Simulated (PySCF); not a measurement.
# Rf⁶⁶⁺ (rutherfordium, charge +66) across methods

[Kr] 4d2, high-spin 3F determinant. Calculation: PySCF 2.14, in an uncontracted even-tempered set (17 s from 11 bohr⁻², ratio 2.5; 11 p from 15 bohr⁻², ratio 2.5; 8 d from 15 bohr⁻², ratio 2.5; 4 f from 60 bohr⁻², ratio 2.7; 3 g from 90 bohr⁻², ratio 2.7); no relativity, point nucleus.

```tsv
method	E (hartree)	mean ε 4p α (eV)	mean ε 4p β (eV)	mean ε 4d α (eV)	Σ⟨r²⟩ (bohr²)	⟨S²⟩
BHandHLYP	-30603.93	-4799.7	-4785.4	-4549.2	1.256	2.000
PW91	-30604.38	-4774.1	-4765.8	-4527.8	1.255	2.000
PBE0	-30602.87	-4786.9	-4775.6	-4538.3	1.256	2.000
UHF	-30601.53676	-4824.4	-4804.2	-4569.5	1.256	2.000
r2SCAN	-30603.28	-4778.7	-4768.4	-4529.0	1.256	2.000
PBE	-30602.56	-4773.7	-4765.3	-4527.3	1.255	2.000
LDA	-30590.14	-4773.0	-4765.1	-4526.2	1.256	2.000
```

A non-relativistic calculation at this Z misses sizeable relativistic shifts. Spin-orbit coupling is strong in this species (close to jj coupling), so the high-spin LS determinant is a model state, not a physical level.
